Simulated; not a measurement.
Consider the substitution at a C–C bond: `CC(C)CC(=O)O` + `O[SiH]` → `CC(C)O[SiH]` + `CC(=O)O`.

Isolated molecules relaxed with PBE0-D4/def2-TZVP; ΔE leaves out vibrations. CBS: MP2 limit from def2 TZ/QZ plus the TZ coupled-cluster correction, frozen cores. This one scheme is used for every species. DFT in def2-TZVPP. One conformer a species, not always the lowest.

```
             level  ΔE (eV)
         r2SCAN-D4     0.20
              PBE0     0.21
SCS-MP2/def2-TZVPP     0.29
     MP2/CBS(def2)     0.34
```

Task: What does CCSD(T)/CBS give? (Best estimate.)

Result: The calculation gave: +0.29 eV. The listed levels differ from it by -0.09, -0.08, 0.00, 0.05 eV.

Largest T1 diagnostic among the species: 0.016.

In def2-TZVPP, CCSD(T) changes the Hartree–Fock value by +0.14 eV (the triples alone add +0.00 eV) and MP2 changes it by +0.19 eV. From PBE to PBE0 (25 % exact exchange), in def2-TZVPP and without D4, ΔE moves by +0.04 eV.

CCSD(T)/CBS has its own doubt, a few kJ/mol and more with outer-core shells, so smaller differences from it don't rank the levels.

Wall times of runs on species here: PBE0-D4/def2-TZVP vibrational analysis (3 runs), 6 s to 3.2 min each. They ran on 2 to 4 threads of Arm Neoverse V1 or Arm Neoverse V2 (where recorded). Some shared hosts; development build.
